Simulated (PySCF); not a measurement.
Input of a response calculation (the driver script's job line, then coordinates in Å):

```
{"job": {"kind": "uv", "xc": "PBE0", "basis": "def2-SVPD", "nstates": 8, "ntriplets": 3}, "charge": 0, "multiplicity": 1}
C      2.060880     1.837458     2.019587
C      1.391085     0.871489     1.739901
Ga     0.453918    -0.773451     1.230954
N     -1.408979     0.030409     0.661746
C     -2.305831     0.047096    -0.055886
C     -3.408955     0.075585    -0.954446
S      1.057326    -1.653608    -0.750562
C      2.478599    -0.569999    -1.172430
H      2.619289     2.693474     2.284502
H     -0.130313    -1.681937     2.337828
H     -4.268510    -0.414641    -0.497488
H     -3.134501    -0.452362    -1.868630
H     -3.662944     1.108199    -1.192980
H      2.463710    -0.431979    -2.248976
H      3.398547    -1.067383    -0.877461
H      2.389081     0.390593    -0.667070
```

Computed with PySCF 2.14.0, density-fitted response routines, TDDFT PBE0/def2-SVPD, vertical, gas phase, core orbitals frozen in the response. Job line and output are in the format of a driver script around the code.

Task: Give the output without the SCF cycles.

Result: 
```
converged SCF energy = -2571.8641222787

Static polarisability (au): isotropic 116.075, principal 99.350 113.597 135.277

Singlet excitations
state   eV       nm        f      main configurations
  1   4.2332    292.9   0.02128   H->L 0.98
  2   4.5560    272.1   0.00010   H->L+1 0.99
  3   5.1348    241.5   0.01665   H->L+2 0.86
  4   5.2486    236.2   0.02167   H->L+3 0.82
  5   5.3943    229.8   0.03594   H-1->L 0.85
  6   5.7015    217.5   0.01215   H-1->L+1 0.94
  7   5.7825    214.4   0.00443   H-2->L 0.89
  8   5.8177    213.1   0.00790   H->L+4 0.62, H-3->L 0.17

Triplet excitations (Tamm-Dancoff, eV): 4.0129 4.5079 4.8760
```

The structure is a single GFN2-xTB conformer in the gas phase; no vibrational or solvent corrections. Relativistic effects, spin–orbit coupling among them, are left out although an element past zinc is present.

H and L stand for HOMO and LUMO.

Conformer computed: `[CH:1]#[C:2][Ga@@H-:3]([N+:4]#[C:5][CH3:6])[S:7][CH3:8]`: C2–Ga3–N4–C5 139°, C2–Ga3–S7–C8 7°.

Run time: the TDDFT PBE0/def2-SVPD run behind this (16 atoms in its input) took 1.9 min of wall time on one thread of Arm Neoverse N1, with a peak memory of 0.98 GiB. The host was shared, so the time is rough.
